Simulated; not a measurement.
Reactions of C2H6BFS (`CBSCF`).

Isolated molecules relaxed with PBE0-D4/def2-TZVP; ΔE leaves out vibrations. CCSD(T)/CBS adds triple-zeta CCSD(T) − MP2 to the extrapolated MP2 energy (def2 sets, frozen cores). This one scheme is used for every species, atoms too. Functionals use def2-TZVPP. B3LYP here is the variant with VWN-RPA as its local correlation; programs differ in this. No spin–orbit coupling; open shells (•) take unrestricted orbitals. Spin–orbit coupling would lower the free atoms: a little for B, C, F, S. For Se outer-core shells are correlated without core-valence functions, so the limit isn't a true one: a few kJ/mol of doubt a bond, and 10 to 20 or more in all where bonds break to atoms. Scalar relativity is left out up to krypton. One conformer a species, not always the lowest. Close contacts that the SMILES don't draw, and that count in the energies: H···Al 1.95 Å in `CB[NH][AlH2]`; S···B 2.15 Å in `BCC(F)S`.

```
                                        reaction  B2PLYP (kJ/mol)  B3LYP-D4 (kJ/mol)  PBE0-D4 (kJ/mol)  CCSD/CBS(def2) (kJ/mol)  CCSD(T)/CBS(def2) (kJ/mol)
       `CBSCF` + `NC=[Se]` → `CBNC=[Se]` + `FCS`              -21                -21               -14                      -24                         -23
       `CBSCF` + `N[SiH3]` → `CBN[SiH3]` + `FCS`              -38                -40               -34                      -39                         -37
                   `CBSCF` + H₂S → `CBS` + `FCS`               -1                  0                 0                        1                           1
               `CBSCF` + `CCO` → `CBOCC` + `FCS`              -59                -59               -50                      -57                         -55
                   `CBSCF` + NH₃ → `CBSCN` + H–F              -17                -17               -23                      -23                         -26
             `CBSCF` + `CNBO` → `CNBOCF` + `CBS`                7                  7                10                        8                          10
`CBSCF` + `[NH2][AlH2]` → `CB[NH][AlH2]` + `FCS`              -17                -17               -22                      -20                         -20
                             `CBSCF` → `BCC(F)S`              131                131               116                      128                         122
                   `CBSCF` + H–F → `FBSCF` + CH₄             -133               -132              -121                     -122                        -120
            `CBSCF` → B• + 2 C• + F• + 6 H• + S•             4068               4111              4138                     4037                        4096
```

Largest T1 diagnostic: 0.017, for `CBNC=[Se]`.

Wall-clock times of runs on species here (2 to 14 atoms): PBE0-D4/def2-TZVPP single point (20 runs), 0.15 to 4.7 s each; B3LYP-D4/def2-TZVPP single point (20 runs), 0.25 to 8 s each; PBE0-D4/def2-TZVP relaxation (20 runs), 0.6 to 87 s each; CCSD(T)/def2-TZVPP single point (20 runs), 0.25 s to 7.4 min each; PBE0-D4/def2-TZVP vibrational analysis (16 runs), 1.2 s to 7.5 min each. They ran on 2 to 4 threads of various AMD EPYC, Arm Neoverse and Intel Xeon processors (where recorded). Some hosts were shared, so the times are rough. The program was a development build.
